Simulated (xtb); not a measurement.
Input for xtb:
```
$ xtb mol.xyz --gfn 2 --chrg 1 --gbsa acetonitrile --json

# file mol.xyz
3

P      0.00298876    -0.00086836     0.11361593
H     -0.02221062     1.04462925    -0.84419066
H     -0.02262082    -1.03160389    -0.86004835
```

What does this run give for the HOMO-LUMO gap, partial charges in atom order?


The HOMO-LUMO gap is 1.81 eV and the partial charges in atom order comes out as P1 0.52, H2 0.24, H3 0.24.
